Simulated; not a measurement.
## Nudged elastic band run: BClH$_{5}$OP

The input (input.yaml):

```yaml
crystal:
  periodic: [false, false, false]
  atoms:
    - { symbol: B, position_ang: [-0.311777, -1.055716, -0.490499] }
    - { symbol: H, position_ang: [-0.8687, -1.020913, 0.585169] }
    - { symbol: O, position_ang: [0.390144, -0.034987, -0.987582] }
    - { symbol: H, position_ang: [0.379226, 0.732516, -0.3458] }
    - { symbol: Cl, position_ang: [-0.441287, -2.528891, -1.447189] }
    - { symbol: P, position_ang: [0.092664, 2.26612, 1.235592] }
    - { symbol: H, position_ang: [-0.532795, 3.52648, 0.971041] }
    - { symbol: H, position_ang: [1.131873, 2.816366, 2.053382] }
    - { symbol: H, position_ang: [-0.763647, 1.940925, 2.335185] }
basis:
  gaussian: { orbitals: "6-31G*" }
hamiltonian:
  xc: lda
neb:
  order_check: false
  images: 9
  f_tol: 0.05
  max_iterations: 60
  final_atoms:
    - { symbol: B, position_ang: [0.13201699, 0.61983702, -0.42759191] }
    - { symbol: H, position_ang: [-1.06094735, -0.3034229, 2.42656866] }
    - { symbol: O, position_ang: [1.27507138, -0.06358015, -0.24311977] }
    - { symbol: H, position_ang: [1.23797958, -0.96555071, -0.62951159] }
    - { symbol: Cl, position_ang: [-1.22354368, -0.12915434, -1.29456607] }
    - { symbol: P, position_ang: [0.04165064, 2.46280699, 0.078523] }
    - { symbol: H, position_ang: [-1.26172096, 2.39632074, 0.67038262] }
    - { symbol: H, position_ang: [0.76000157, 2.32188591, 1.3121961] }
    - { symbol: H, position_ang: [-0.82480718, 0.30275743, 2.01641797] }
  initial_path:
    images:
      - { positions_ang: [[-0.311777, -1.055716, -0.490499], [-0.8687, -1.020913, 0.585169], [0.390144, -0.034987, -0.987582], [0.379226, 0.732516, -0.3458], [-0.441287, -2.528891, -1.447189], [0.092664, 2.26612, 1.235592], [-0.532795, 3.52648, 0.971041], [1.131873, 2.816366, 2.053382], [-0.763647, 1.940925, 2.335185]] }
      - { positions_ang: [[-0.26415792, -0.84725964, -0.38999377], [-0.70128599, -0.81407197, 0.77837938], [0.53680987, -0.05357084, -0.93487788], [0.57111288, 0.36519096, -0.45023419], [-0.69376645, -2.00205471, -1.33294898], [0.04274216, 2.23153363, 1.12347119], [-0.71504887, 3.34640129, 0.8568012], [0.924351, 2.68530303, 2.05688189], [-0.62505567, 1.73042825, 2.20182016]] }
      - { positions_ang: [[-0.21653885, -0.63880328, -0.28948853], [-0.53387199, -0.60723095, 0.97158976], [0.68347574, -0.07215468, -0.88217376], [0.76299975, -0.00213407, -0.55466837], [-0.94624589, -1.47521841, -1.21870897], [-0.00717968, 2.19694726, 1.01135038], [-0.89730273, 3.16632258, 0.74256139], [0.71682899, 2.55424006, 2.06038178], [-0.48646433, 1.5199315, 2.06845533]] }
      - { positions_ang: [[-0.16891977, -0.43034692, -0.1889833], [-0.36645798, -0.40038992, 1.16480014], [0.83014161, -0.09073852, -0.82946964], [0.95488663, -0.36945911, -0.65910256], [-1.19872534, -0.94838212, -1.10446895], [-0.05710153, 2.16236089, 0.89922956], [-1.0795566, 2.98624387, 0.62832159], [0.50930699, 2.42317708, 2.06388167], [-0.347873, 1.30943474, 1.93509049]] }
      - { positions_ang: [[-0.12130069, -0.22189057, -0.08847807], [-0.19904398, -0.1935489, 1.35801052], [0.97680747, -0.10932236, -0.77676552], [1.1467735, -0.73678414, -0.76353674], [-1.45120479, -0.42154582, -0.99022893], [-0.10702337, 2.12777452, 0.78710875], [-1.26181047, 2.80616516, 0.51408178], [0.30178498, 2.29211411, 2.06738156], [-0.20928167, 1.09893799, 1.80172565]] }
      - { positions_ang: [[-0.07368161, -0.01343421, 0.01202716], [-0.03162997, 0.01329213, 1.5512209], [1.12347334, -0.1279062, -0.7240614], [1.33866038, -1.10410918, -0.86797093], [-1.70368423, 0.10529047, -0.87598892], [-0.15694521, 2.09318815, 0.67498794], [-1.44406433, 2.62608645, 0.39984198], [0.09426298, 2.16105114, 2.07088145], [-0.07069033, 0.88844124, 1.66836082]] }
      - { positions_ang: [[-0.03254189, 0.11322004, -0.07589665], [-0.23749345, -0.05005088, 1.72629045], [1.15379295, -0.11504099, -0.62787308], [1.31852422, -1.07639748, -0.82027906], [-1.60765612, 0.05840151, -0.95970435], [-0.11722604, 2.16711192, 0.55569495], [-1.40759566, 2.58013331, 0.4539501], [0.2274107, 2.19321809, 1.91914438], [-0.2215137, 0.77130448, 1.73797225]] }
      - { positions_ang: [[0.00859783, 0.23987429, -0.16382047], [-0.44335692, -0.11339388, 1.90136], [1.18411256, -0.10217578, -0.53168475], [1.29838806, -1.04868579, -0.7725872], [-1.51162801, 0.01151255, -1.04341978], [-0.07750687, 2.24103569, 0.43640197], [-1.37112698, 2.53418017, 0.50805823], [0.36055842, 2.22538505, 1.76740731], [-0.37233707, 0.65416772, 1.80758368]] }
      - { positions_ang: [[0.04973755, 0.36652853, -0.25174428], [-0.6492204, -0.17673689, 2.07642956], [1.21443216, -0.08931057, -0.43549642], [1.2782519, -1.0209741, -0.72489533], [-1.4155999, -0.03537641, -1.12713521], [-0.0377877, 2.31495945, 0.31710898], [-1.33465831, 2.48822702, 0.56216636], [0.49370613, 2.257552, 1.61567024], [-0.52316044, 0.53703095, 1.87719511]] }
      - { positions_ang: [[0.09087727, 0.49318278, -0.3396681], [-0.85508387, -0.24007989, 2.25149911], [1.24475177, -0.07644536, -0.3393081], [1.25811574, -0.9932624, -0.67720346], [-1.31957179, -0.08226538, -1.21085064], [0.00193147, 2.38888322, 0.19781599], [-1.29818963, 2.44227388, 0.61627449], [0.62685385, 2.28971896, 1.46393317], [-0.67398381, 0.41989419, 1.94680654]] }
      - { positions_ang: [[0.13201699, 0.61983702, -0.42759191], [-1.06094735, -0.3034229, 2.42656866], [1.27507138, -0.06358015, -0.24311977], [1.23797958, -0.96555071, -0.62951159], [-1.22354368, -0.12915434, -1.29456607], [0.04165064, 2.46280699, 0.078523], [-1.26172096, 2.39632074, 0.67038262], [0.76000157, 2.32188591, 1.3121961], [-0.82480718, 0.30275743, 2.01641797]] }
```

Launched with:

```bash
$ dft run input.yaml --threads 1 --pin off --max-ram 2048MiB --backend cpu --events-out ev --progress --plain --runs-dir out
```

Output, in part (warnings, iteration lines, the closing report on the highest movable image, with atoms numbered from 0):

```
NEB end point (image 0): max|allowed force component| = 2.871e-2 eV/Å (the criterion of neb.relax_end_points is 1.000e-2)
NEB end point (image 10): max|allowed force component| = 6.898e-3 eV/Å (the criterion of neb.relax_end_points is 1.000e-2)
NEB iter   1: max|band force component| = 5.303e2 eV/Å  barrier→ = 79.1838 eV  barrier← = 78.9119 eV  Δτ_max = 0.2000 Å  (292 SCF iters)
NEB iter   2: max|band force component| = 1.421e2 eV/Å  barrier→ = 26.1928 eV  barrier← = 25.9208 eV  Δτ_max = 0.2000 Å  (286 SCF iters)
NEB iter   3: max|band force component| = 9.262e1 eV/Å  barrier→ = 15.7070 eV  barrier← = 15.4351 eV  Δτ_max = 0.2000 Å  (263 SCF iters)
NEB iter   4: max|band force component| = 4.315e1 eV/Å  barrier→ = 7.0127 eV  barrier← = 6.7407 eV  Δτ_max = 0.2000 Å  (275 SCF iters)
NEB iter   5: max|band force component| = 2.024e1 eV/Å  barrier→ = 3.2012 eV  barrier← = 2.9293 eV  Δτ_max = 0.2000 Å  (281 SCF iters)
NEB iter   6: max|band force component| = 9.498e0 eV/Å  barrier→ = 1.8460 eV  barrier← = 1.5740 eV  Δτ_max = 0.2000 Å  (276 SCF iters)
NEB iter   7: max|band force component| = 6.612e0 eV/Å  barrier→ = 2.1972 eV  barrier← = 1.9253 eV  Δτ_max = 0.2000 Å  (275 SCF iters)
NEB iter   8: max|band force component| = 4.053e0 eV/Å  barrier→ = 1.7329 eV  barrier← = 1.4609 eV  Δτ_max = 0.2000 Å  (259 SCF iters)
NEB iter   9: max|band force component| = 3.821e0 eV/Å  barrier→ = 1.7513 eV  barrier← = 1.4794 eV  Δτ_max = 0.1981 Å  (272 SCF iters)
NEB iter  10: max|band force component| = 1.882e0 eV/Å  barrier→ = 1.5499 eV  barrier← = 1.2779 eV  Δτ_max = 0.2000 Å  (263 SCF iters)
NEB iter  11: max|band force component| = 8.466e0 eV/Å  barrier→ = 1.4326 eV  barrier← = 1.1607 eV  Δτ_max = 0.1002 Å  (260 SCF iters)
NEB iter  12: max|band force component| = 1.171e0 eV/Å  barrier→ = 1.4091 eV  barrier← = 1.1371 eV  Δτ_max = 0.1999 Å  (248 SCF iters)
NEB iter  13: max|band force component| = 8.552e-1 eV/Å  barrier→ = 1.5324 eV  barrier← = 1.2605 eV  Δτ_max = 0.1070 Å  (256 SCF iters)
NEB iter  14: max|band force component| = 6.547e-1 eV/Å  barrier→ = 1.4436 eV  barrier← = 1.1717 eV  Δτ_max = 0.1836 Å  (246 SCF iters)
NEB iter  15: max|band force component| = 2.516e0 eV/Å  barrier→ = 1.3960 eV  barrier← = 1.1241 eV  Δτ_max = 0.1004 Å  (250 SCF iters)
NEB iter  16: max|band force component| = 1.310e0 eV/Å  barrier→ = 1.3268 eV  barrier← = 1.0549 eV  Δτ_max = 0.1002 Å  (251 SCF iters)
NEB iter  17: max|band force component| = 1.096e0 eV/Å  barrier→ = 1.2656 eV  barrier← = 0.9937 eV  Δτ_max = 0.1009 Å  (247 SCF iters)
NEB iter  18: max|band force component| = 5.885e-1 eV/Å  barrier→ = 1.2243 eV  barrier← = 0.9524 eV  Δτ_max = 0.1008 Å  (248 SCF iters)
NEB iter  19: max|band force component| = 3.836e-1 eV/Å  barrier→ = 1.1875 eV  barrier← = 0.9155 eV  CI = image 8  Δτ_max = 0.1004 Å  (246 SCF iters)
NEB iter  20: max|band force component| = 6.415e-1 eV/Å  barrier→ = 1.2813 eV  barrier← = 1.0094 eV  CI = image 8  Δτ_max = 0.1004 Å  (248 SCF iters)
NEB iter  21: max|band force component| = 2.078e0 eV/Å  barrier→ = 1.3652 eV  barrier← = 1.0932 eV  CI = image 8  Δτ_max = 0.0502 Å  (249 SCF iters)
NEB iter  22: max|band force component| = 9.142e-1 eV/Å  barrier→ = 1.3853 eV  barrier← = 1.1133 eV  CI = image 8  Δτ_max = 0.0999 Å  (246 SCF iters)
NEB iter  23: max|band force component| = 4.488e-1 eV/Å  barrier→ = 1.3842 eV  barrier← = 1.1123 eV  CI = image 8  Δτ_max = 0.1016 Å  (243 SCF iters)
NEB iter  24: max|band force component| = 2.950e0 eV/Å  barrier→ = 1.3750 eV  barrier← = 1.1031 eV  CI = image 8  Δτ_max = 0.0500 Å  (250 SCF iters)
NEB iter  25: max|band force component| = 1.092e0 eV/Å  barrier→ = 1.3663 eV  barrier← = 1.0944 eV  CI = image 8  Δτ_max = 0.1004 Å  (250 SCF iters)
NEB iter  26: max|band force component| = 3.159e-1 eV/Å  barrier→ = 1.3660 eV  barrier← = 1.0941 eV  CI = image 8  Δτ_max = 0.1151 Å  (247 SCF iters)
NEB iter  27: max|band force component| = 1.590e-1 eV/Å  barrier→ = 1.3654 eV  barrier← = 1.0934 eV  CI = image 8  Δτ_max = 0.1995 Å  (245 SCF iters)
NEB iter  28: max|band force component| = 2.567e-1 eV/Å  barrier→ = 1.3647 eV  barrier← = 1.0928 eV  CI = image 8  Δτ_max = 0.1004 Å  (238 SCF iters)
NEB iter  29: max|band force component| = 2.033e-1 eV/Å  barrier→ = 1.3643 eV  barrier← = 1.0924 eV  CI = image 8  Δτ_max = 0.0840 Å  (241 SCF iters)
NEB iter  30: max|band force component| = 1.649e-1 eV/Å  barrier→ = 1.3641 eV  barrier← = 1.0922 eV  CI = image 8  Δτ_max = 0.0576 Å  (244 SCF iters)
NEB iter  31: max|band force component| = 8.133e-2 eV/Å  barrier→ = 1.3640 eV  barrier← = 1.0921 eV  CI = image 8  Δτ_max = 0.0394 Å  (241 SCF iters)
NEB iter  32: max|band force component| = 4.246e-2 eV/Å  barrier→ = 1.3640 eV  barrier← = 1.0921 eV  CI = image 8  Δτ_max = 0.0000 Å  (466 SCF iters)
Total energy: -24517.23637012 eV, -900.9918182222 hartree
Atom 0 at    -0.129468     0.212753     0.113519 Å, force     0.009126     0.018972     0.011094 eV/Å
Atom 1 at    -0.523368    -0.336647     1.240267 Å, force     0.000168     0.001490    -0.001899 eV/Å
Atom 2 at     1.189420    -0.096617    -0.188175 Å, force     0.002260    -0.007435    -0.002629 eV/Å
Atom 3 at     1.302252    -1.061242    -0.300602 Å, force     0.001322     0.003110     0.000201 eV/Å
Atom 4 at    -1.520375    -0.157547    -1.003808 Å, force    -0.009665    -0.003045    -0.006384 eV/Å
Atom 5 at    -0.095613     2.275059     0.320487 Å, force     0.000445    -0.006946    -0.004640 eV/Å
Atom 6 at    -1.368102     2.551857     0.927867 Å, force    -0.000214    -0.000215    -0.000144 eV/Å
Atom 7 at     0.652742     2.472998     1.534913 Å, force     0.000562     0.000363     0.000669 eV/Å
Atom 8 at    -0.431787     0.781286     1.264832 Å, force    -0.004004    -0.006294     0.003731 eV/Å
Dipole moment:     0.108002    -0.051978     0.555974 e Å
```

The run converged. The profile has 2 maxima (images 4, 8) with wells between them (image 5): this band takes more than one step, which may be the mechanism or a detour left from its start path. A vibrational analysis at the climbing image gives one clearly imaginary mode, 649i cm⁻¹: a first-order saddle point. The orbitals stay closed-shell, which can raise the energy where a bond breaks towards radicals; this wasn't checked here.

Final band (atoms are numbered from 1 in the order of the input):

```json
{"image": "0", "path coordinate (Å)": "0.00", "energy (eV)": "0.00", "B1–H2 (Å)": "1.21", "P6–H9 (Å)": "1.43", "B1–P6 (Å)": "3.77"}
{"image": "1", "path coordinate (Å)": "1.37", "energy (eV)": "0.00", "B1–H2 (Å)": "1.21", "P6–H9 (Å)": "1.43", "B1–P6 (Å)": "3.64"}
{"image": "2", "path coordinate (Å)": "2.74", "energy (eV)": "0.04", "B1–H2 (Å)": "1.21", "P6–H9 (Å)": "1.43", "B1–P6 (Å)": "3.48"}
{"image": "3", "path coordinate (Å)": "4.11", "energy (eV)": "0.18", "B1–H2 (Å)": "1.21", "P6–H9 (Å)": "1.44", "B1–P6 (Å)": "3.36"}
{"image": "4", "path coordinate (Å)": "5.48", "energy (eV)": "0.19", "B1–H2 (Å)": "1.20", "P6–H9 (Å)": "1.44", "B1–P6 (Å)": "3.00"}
{"image": "5", "path coordinate (Å)": "6.85", "energy (eV)": "0.17", "B1–H2 (Å)": "1.21", "P6–H9 (Å)": "1.43", "B1–P6 (Å)": "2.89"}
{"image": "6", "path coordinate (Å)": "8.21", "energy (eV)": "0.23", "B1–H2 (Å)": "1.21", "P6–H9 (Å)": "1.43", "B1–P6 (Å)": "2.95"}
{"image": "7", "path coordinate (Å)": "9.58", "energy (eV)": "0.41", "B1–H2 (Å)": "1.21", "P6–H9 (Å)": "1.45", "B1–P6 (Å)": "2.95"}
{"image": "8", "path coordinate (Å)": "10.95", "energy (eV)": "1.36", "B1–H2 (Å)": "1.31", "P6–H9 (Å)": "1.80", "B1–P6 (Å)": "2.07"}
{"image": "9", "path coordinate (Å)": "11.97", "energy (eV)": "0.46", "B1–H2 (Å)": "2.28", "P6–H9 (Å)": "2.59", "B1–P6 (Å)": "1.93"}
{"image": "10", "path coordinate (Å)": "12.99", "energy (eV)": "0.27", "B1–H2 (Å)": "3.23", "P6–H9 (Å)": "3.03", "B1–P6 (Å)": "1.91"}
```

Run time: 7.2 min on 1 thread of Arm Neoverse V1 (shared host), peak memory 0.11 GiB.
